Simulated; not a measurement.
Kinetic energies: the exact non-interacting value of the Kohn-Sham orbitals and orbital-free approximations, in hartree. Species: Sb3+ [Kr] 4d10 5s2; Yb2+ [Xe] 4f14; Kr3+ [Ar] 3d10 4s2 4p3. All-electron calculation, non-relativistic Kohn-Sham, LDA (Slater exchange, Perdew-Wang correlation), spin-polarised, spherical densities, point nucleus. Program: a radial shooting solver on a logarithmic mesh with Libxc functionals. Every spin shell is full or empty, so the densities are truly spherical. Functionals are evaluated on that one density, not self-consistently.

functional         Sb3+     Yb2+     Kr3+
exact           6305.11  13382.2  2745.17
Thomas-Fermi     5973.2    12727   2583.5
von Weizsacker   2601.9   4959.0   1273.1
TF + vW          8575.1    17687   3856.6
TF + vW/9        6262.3    13278   2724.9
TF + vW/5        6493.6    13719   2838.1
APBEK            6312.5    13379   2747.8
Pearson          6247.4    13255   2715.4
LKT              7504.7    15614   3343.4
PG1              7247.1    15122   3217.8

Time and hardware: 3 timed runs behind this needed 0.14 to 0.25 s of wall time each, on one thread (processor not recorded).
